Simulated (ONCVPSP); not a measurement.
**Configuration tests for Fr (ONCV)**

francium (Fr), optimised norm-conserving Vanderbilt (ONCV), made with ONCVPSP 4.0.1 (PBE, scalar-relativistic). Core [Xe] 4f14 5d10, reference 6s2 6p6 7s1. Waves: 6s+7s: rc 2.40 bohr, ncon 3, nbas 7, qcut 4 1/bohr, 2 projectors; 6p: rc 3.35 bohr, ncon 4, nbas 8, qcut 3.8 1/bohr, 1 projector; d scattering state at 0.13 Ha: rc 2.40 bohr, ncon 3, nbas 7, qcut 4 1/bohr, local. Local part: the d channel. Core correction: Teter function fitted to the true core (icmod 2), fcfact 0.55.

Energies are relative to the spin-unpolarised reference configuration 6s2 6p6 7s1; without spin polarisation the order of configurations can differ from experiment.

| valence configuration | charge | ΔE all-electron (eV) | error AE − PS (meV) |
| --- | --- | --- | --- |
| 6s2 6p6 7s0 | +1 | 4.035 | +0.2 |
| 6s2 6p6 7s0.5 | +0.5 | 1.534 | 0.0 |
| 6s2 6p6 7s0 7p1 | 0 | 1.607 | +12 |
| 6s2 6p5 7s1 | +1 | 16.277 | -26 |

Levels in the configuration 6s2 6p5 7s1:

```tsv
level	all-electron (eV)	pseudo (eV)
6s	-37.471	-37.500
6p	-20.566	-20.606
7s	-7.463	-7.459
```

Run time: the ONCVPSP run behind this took 5.1 s on one thread (processor not recorded).
